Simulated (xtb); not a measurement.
xtb input (GFN2-xTB):

```bash
xtb mol.xyz --gfn 2 --sp --chrg 0 --uhf 2
```
mol.xyz:
```
13

C     -2.87677779     0.63178775    -0.83436477
C     -1.67250654     1.10125606    -0.52969952
C     -0.39526307     0.47428703    -0.95887656
Se     0.49258972    -0.36034987     0.61251816
C      2.28161885    -0.51710694    -0.17997099
H     -3.00019241    -0.25745745    -1.44200660
H     -3.77880138     1.11890290    -0.48819246
H     -1.58180035     1.98535009     0.09390333
H     -0.55427294    -0.29370151    -1.71354028
H      0.30737351     1.21741184    -1.33635089
H      2.91934701    -0.97557097     0.57299341
H      2.24930784    -1.15222848    -1.06244327
H      2.66855951     0.46784607    -0.43250966
```

Output:

```
           -------------------------------------------------
          |                Calculation Setup                |
           -------------------------------------------------

           -------------------------------------------------
          |                 G F N 2 - x T B                 |
           -------------------------------------------------

        Reference                      10.1021/acs.jctc.8b01176
      * Hamiltonian:
        H0-scaling (s, p, d)           1.850000    2.230000    2.230000
        zeta-weighting                 0.500000
      * Dispersion:
        s8                             2.700000
        a1                             0.520000
        a2                             5.000000
        s9                             5.000000
      * Repulsion:
        kExp                           1.500000    1.000000
        rExp                           1.000000
      * Coulomb:
        alpha                          2.000000
        third order                    shell-resolved
        anisotropic                    true
        a3                             3.000000
        a5                             4.000000
        cn-shift                       1.200000
        cn-exp                         4.000000
        max-rad                        5.000000

          ...................................................
          :                      SETUP                      :
          :.................................................:
          :  # basis functions                  34          :
          :  # atomic orbitals                  33          :
          :  # shells                           19          :
          :  # electrons                        30          :
          :  max. iterations                   250          :
          :  Hamiltonian                  GFN2-xTB          :
          :  restarted?                      false          :
          :  GBSA solvation                  false          :
          :  PC potential                    false          :
          :  electronic temp.          300.0000000     K    :
          :  accuracy                    1.0000000          :
          :  -> integral cutoff          0.2500000E+02      :
          :  -> integral neglect         0.1000000E-07      :
          :  -> SCF convergence          0.1000000E-05 Eh   :
          :  -> wf. convergence          0.1000000E-03 e    :
          :  Broyden damping             0.4000000          :
          :  net charge                          0          :
          :  unpaired electrons                  2          :
          ...................................................

 iter      E             dE          RMSdq      gap      omega  full diag
   1    -15.7910467 -0.157910E+02  0.506E+00    0.66       0.0  T
   2    -15.5542202  0.236826E+00  0.609E+00    0.76       1.0  T
   3    -15.7159990 -0.161779E+00  0.313E+00    0.96       1.0  T
   4    -15.7429880 -0.269890E-01  0.338E+00    0.66       1.0  T
   5    -15.8279683 -0.849802E-01  0.258E+00    0.54       1.0  T
   6    -15.8258775  0.209074E-02  0.213E+00    0.57       1.0  T
   7    -15.8267645 -0.886930E-03  0.991E-01    0.57       1.0  T
   8    -15.8224435  0.432096E-02  0.121E+00    0.58       1.0  T
   9    -15.8285747 -0.613124E-02  0.682E-01    0.56       1.0  T
  10    -15.8313198 -0.274506E-02  0.643E-02    0.55       1.0  T
  11    -15.8313250 -0.523276E-05  0.647E-02    0.55       1.0  T
  12    -15.8313412 -0.161696E-04  0.541E-02    0.55       1.0  T
  13    -15.8313406  0.633494E-06  0.207E-02    0.55       1.3  T
  14    -15.8313414 -0.873265E-06  0.804E-03    0.55       3.5  T
  15    -15.8313414  0.885851E-07  0.105E-02    0.55       2.6  T
  16    -15.8313418 -0.480616E-06  0.306E-03    0.55       9.1  T
  17    -15.8313419 -0.459919E-07  0.420E-04    0.55      66.1  T
  18    -15.8313419 -0.214159E-09  0.118E-04    0.55     235.5  T

   *** convergence criteria satisfied after 18 iterations ***

         #    Occupation            Energy/Eh            Energy/eV
      -------------------------------------------------------------
         1        2.0000           -0.7562346             -20.5782
       ...           ...                  ...                  ...
        10        2.0000           -0.4725957             -12.8600
        11        2.0000           -0.4492760             -12.2254
        12        2.0000           -0.4420465             -12.0287
        13        2.0000           -0.4244449             -11.5497
        14        1.9544           -0.3894967             -10.5987
        15        1.0456           -0.3837169             -10.4415
        16        1.0000           -0.2231960              -6.0735 (HOMO)
        17        0.0000           -0.2028711              -5.5204 (LUMO)
        18                         -0.1451553              -3.9499
        19                          0.0249034               0.6777
        20                          0.0341175               0.9284
        21                          0.0864650               2.3528
       ...                                ...                  ...
        33                          0.6616575              18.0046
      -------------------------------------------------------------
                  HL-Gap            0.0203249 Eh            0.5531 eV
             Fermi-level           -0.2998202 Eh           -8.1585 eV

 transition dipole moment (au) for excitation:          15          16
     X       Y       Z
   0.5124   0.0380   0.2707  total (au/Debye):    0.581   1.476
 dE (eV)             :    4.368
 oscillator strength :  0.51035E-01

 SCC (total)                   0 d,  0 h,  0 min,  0.009 sec
 SCC setup                      ...        0 min,  0.000 sec (  0.685%)
 Dispersion                     ...        0 min,  0.000 sec (  0.591%)
 classical contributions        ...        0 min,  0.000 sec (  0.153%)
 integral evaluation            ...        0 min,  0.002 sec ( 17.179%)
 iterations                     ...        0 min,  0.005 sec ( 54.284%)
 molecular gradient             ...        0 min,  0.002 sec ( 16.847%)
 printout                       ...        0 min,  0.001 sec ( 10.170%)

         :::::::::::::::::::::::::::::::::::::::::::::::::::::
         ::                     SUMMARY                     ::
         :::::::::::::::::::::::::::::::::::::::::::::::::::::
         :: total energy             -15.617191815789 Eh    ::
         :: gradient norm              0.144592703938 Eh/a0 ::
         :: HOMO-LUMO gap              0.553068402723 eV    ::
         ::.................................................::
         :: SCC energy               -15.831348966587 Eh    ::
         :: -> isotropic ES            0.003630207353 Eh    ::
         :: -> anisotropic ES          0.002386513306 Eh    ::
         :: -> anisotropic XC          0.010550049753 Eh    ::
         :: -> dispersion             -0.007713376680 Eh    ::
         :: repulsion energy           0.214157150798 Eh    ::
         :: add. restraining           0.000000000000 Eh    ::
         :: total charge              -0.000000000000 e     ::
         :::::::::::::::::::::::::::::::::::::::::::::::::::::

           -------------------------------------------------
          |                Property Printout                |
           -------------------------------------------------

    * Orbital Energies and Occupations

         #    Occupation            Energy/Eh            Energy/eV
      -------------------------------------------------------------
         1        2.0000           -0.7562346             -20.5782
       ...           ...                  ...                  ...
         4        2.0000           -0.5802636             -15.7898
         5        2.0000           -0.5366781             -14.6038
         6        2.0000           -0.5093686             -13.8606
         7        2.0000           -0.5038878             -13.7115
         8        2.0000           -0.4991396             -13.5823
         9        2.0000           -0.4791867             -13.0393
        10        2.0000           -0.4725957             -12.8600
        11        2.0000           -0.4492760             -12.2254
        12        2.0000           -0.4420465             -12.0287
        13        2.0000           -0.4244449             -11.5497
        14        1.9544           -0.3894967             -10.5987
        15        1.0456           -0.3837169             -10.4415
        16        1.0000           -0.2231960              -6.0735 (HOMO)
        17        0.0000           -0.2028711              -5.5204 (LUMO)
        18                         -0.1451553              -3.9499
        19                          0.0249034               0.6777
        20                          0.0341175               0.9284
        21                          0.0864650               2.3528
        22                          0.1193338               3.2472
        23                          0.1450158               3.9461
        24                          0.1488173               4.0495
        25                          0.1670059               4.5445
        26                          0.1970291               5.3614
        27                          0.2055077               5.5921
       ...                                ...                  ...
        33                          0.6616575              18.0046
      -------------------------------------------------------------
                  HL-Gap            0.0203249 Eh            0.5531 eV
             Fermi-level           -0.2998202 Eh           -8.1585 eV

     #   Z          covCN         q      C6AA      α(0)
     1   6 C        2.836    -0.102    30.553     9.058
     2   6 C        2.932    -0.039    28.968     8.827
     3   6 C        3.793    -0.065    21.757     6.642
     4  34 Se       1.976    -0.046   237.271    26.841
     5   6 C        3.740    -0.094    22.373     6.749
     6   1 H        0.925     0.023     2.687     2.564
     7   1 H        0.925     0.024     2.667     2.554
     8   1 H        0.925     0.021     2.720     2.579
     9   1 H        0.925     0.044     2.400     2.423
    10   1 H        0.925     0.045     2.385     2.415
    11   1 H        0.925     0.068     2.103     2.268
    12   1 H        0.925     0.060     2.194     2.316
    13   1 H        0.925     0.060     2.198     2.318

 Mol. C6AA /au·bohr⁶  :       2306.186940
 Mol. C8AA /au·bohr⁸  :      79308.307040
 Mol. α(0) /au        :         77.553372

Wiberg/Mayer (AO) data.
largest (>0.10) Wiberg bond orders for each atom

 ---------------------------------------------------------------------------
     #   Z sym  total        # sym  WBO       # sym  WBO       # sym  WBO
 ---------------------------------------------------------------------------
     1   6 C    3.848 --     2 C    1.621     7 H    0.978     6 H    0.977
                             4 Se   0.193
     2   6 C    3.933 --     1 C    1.621     3 C    1.150     8 H    0.964
                             4 Se   0.170
     3   6 C    3.949 --     2 C    1.150     9 H    0.950    10 H    0.937
                             4 Se   0.778
     4  34 Se   2.262 --     5 C    0.983     3 C    0.778     1 C    0.193
                             2 C    0.170
     5   6 C    3.949 --     4 Se   0.983    11 H    0.974    12 H    0.964
                            13 H    0.962
     6   1 H    0.999 --     1 C    0.977
     7   1 H    0.999 --     1 C    0.978
     8   1 H    0.999 --     2 C    0.964
     9   1 H    0.996 --     3 C    0.950
    10   1 H    0.995 --     3 C    0.937
    11   1 H    0.995 --     5 C    0.974
    12   1 H    0.993 --     5 C    0.964
    13   1 H    0.993 --     5 C    0.962
 ---------------------------------------------------------------------------
Note: The following floating-point exceptions are signalling: IEEE_UNDERFLOW_FLAG IEEE_DENORMAL
normal termination of xtb

Topologies differ in total number of bonds
Writing topology from bond orders to xtbtopo.mol

molecular dipole:
                 x           y           z       tot (Debye)
 q only:        0.827      -0.145      -0.137
   full:        0.927       0.127      -0.794       3.118
molecular quadrupole (traceless):
                xx          xy          yy          xz          yz          zz
 q only:        0.987      -0.085      -0.474      -1.142       0.424      -0.513
  q+dip:        2.357       0.707       0.321      -2.181       3.068      -2.678
   full:        1.780       0.684       0.707      -2.355       2.499      -2.487

           -------------------------------------------------
          | TOTAL ENERGY              -15.617191815789 Eh   |
          | GRADIENT NORM               0.144592703938 Eh/α |
          | HOMO-LUMO GAP               0.553068402723 eV   |
           -------------------------------------------------

------------------------------------------------------------------------
------------------------------------------------------------------------
 total:
 SCF:
```
